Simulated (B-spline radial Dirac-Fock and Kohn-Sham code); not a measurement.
These are calculated numbers from a B-spline atomic structure program; the model is Dirac-Fock energy differences between relaxed states, corrected for Breit and QED terms. Electron correlation is not included.

**Question.** An atom or ion in its tabulated ground configuration has these computed binding energies (the last is its least bound level). Which is it?

| level | binding energy (eV) |
| --- | --- |
| 2s | 28714.2 |
| 2p1/2 | 27789.9 |
| 2p3/2 | 22304.6 |
| 3p3/2 | 7140.2 |
| 3d3/2 | 6502.3 |
| 4s | 3627.3 |
| 4f | 2291.1 |

**Answer.** Es⁴⁵⁺: Z = 99 with 54 electrons, [Kr] 4d10 4f8.

**Question.** An atom or ion in its tabulated ground configuration has these computed binding energies (the last is its least bound level). Which is it?

| level | binding energy (eV) |
| --- | --- |
| 1s | 12475.5 |
| 2s | 2138.2 |
| 2p1/2 | 1964.1 |
| 3s | 697.7 |
| 3p | 631.9 |

**Answer.** As¹⁶⁺: Z = 33 with 17 electrons, [Ne] 3s2 3p5. The hydrogen-like estimate √(E/Ry) = 30.3 for the K level lies 2.7 below Z; the outermost level, at 631.9 eV, fixes the charge.
